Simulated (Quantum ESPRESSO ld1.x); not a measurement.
Results of a calculation; reference values are marked as such.
These are the eigenvalues of the occupied orbitals of an atom or ion with whole-number occupations (eV). Level of theory: Dirac Kohn-Sham, LDA (Slater exchange, Perdew-Zunger correlation), spin-unpolarised, spherical densities, point nucleus (ld1.x of Quantum ESPRESSO 7.5).

1s1/2: -162164
2s1/2: -38200.1
2p1/2: -37297.0
2p3/2: -30348.2
3s1/2: -15042.3
3p1/2: -14710.8
3p3/2: -12826.1

Which element is it, and in what charge state? The configuration may be excited. Open shells, if any, fill j = l - 1/2 first.

Answer. Z = 103, lawrencium, charge +86: Lr86+ in [Ne] 3s2 3p5. The list shows which subshells hold electrons but not how many an open one holds; the 1s level, -5959.4 hartree, gives Z - s = 109.2 by -(Z - s)^2/2, which with screening and relativity narrows Z to a few neighbours, and the depths of the outer levels then fix element, charge and occupations together.

Time and hardware: the run behind this took 1.4 s of wall time on one thread (processor not recorded).
